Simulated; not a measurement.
Question: Coherent X-ray form factor from a spherical all-electron density. All-electron calculation, Dirac Kohn-Sham, exchange-only PBE, spin-unpolarised, spherical densities, finite nucleus; Fermi nuclear charge, rms radius of each element as measured or else 0.836 A^(1/3) + 0.57 fm. Program: a radial shooting solver on a logarithmic mesh with Libxc functionals.

sin(theta)/lambda (1/angstrom)  f0 (electrons)
0.05                                    90.441
0.1                                     88.817
0.15                                    86.280
0.2                                     83.050
0.25                                    79.375
0.3                                     75.495
0.4                                     67.865
0.5                                     61.106
0.6                                     55.423
0.8                                     46.561
1                                       39.832
1.25                                    33.358
1.5                                     28.298
2                                       20.771

The species is in the configuration that NIST lists as its ground one. Which atom or ion scatters so?

Answer: The mendelevium ion Md10+, [Rn] 5f5. Extrapolating in s^2 from the first two rows gives f0(0) = 91.0, near the electron count 91; among species with that count, the fall with angle is slower the higher Z, and the table is that of Z = 101; from so few rows the species is fixed only to a neighbour or two.

Time and hardware: the run behind this took 0.24 s of wall time on one thread (processor not recorded).
